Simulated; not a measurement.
This geometry of CH₄AlCl₂F (9 atoms, charge 0, multiplicity 1) is a first-order saddle point.

Method: RKS PBE0/def2-SVP.

```xyz
9
Properties=species:S:1:pos:R:3
Al 0.048 -0.189 -0.040
F 0.027 -0.078 1.756
Cl 1.839 0.620 -0.789
C -1.668 -0.055 -0.908
H -2.443 -0.621 -0.368
H -1.995 0.996 -0.967
H -1.621 -0.441 -1.939
Cl 0.478 -2.418 0.718
H 0.279 -1.329 1.687
```

(1) Which two structures does it join? (They come from a converged band through this point; their orientation in space is the band's.)

(2) How far does it lie above each of them?

Results:

(1) Bonds broken: Cl8–H9. Bonds formed: F2–H9.

First end point:

```xyz
9
Properties=species:S:1:pos:R:3
Al 0.016 0.024 0.027
F 0.027 0.161 1.722
Cl 1.830 0.605 -0.870
C -1.670 -0.037 -0.914
H -2.419 -0.626 -0.363
H -2.075 0.981 -1.041
H -1.559 -0.472 -1.919
Cl 0.433 -2.461 0.726
H 0.361 -1.688 1.782
```

Last end point:

```xyz
9
Properties=species:S:1:pos:R:3
Al 0.096 -0.449 -0.202
F -0.013 -0.101 1.782
Cl 1.817 0.629 -0.771
C -1.660 -0.083 -0.914
H -2.444 -0.647 -0.383
H -1.903 0.990 -0.849
H -1.712 -0.365 -1.979
Cl 0.542 -2.469 0.503
H 0.221 -1.018 1.961
```

(2) 0.076 eV above the first and 0.194 eV above the second. This is the barrier of this one path; another mechanism may lie lower. The orbitals stay closed-shell, which can raise the energy where a bond breaks towards radicals; this wasn't checked here.

Run time: 4.9 min on 2 threads of Arm Neoverse V2, on a shared host, peak memory 0.25 GiB.
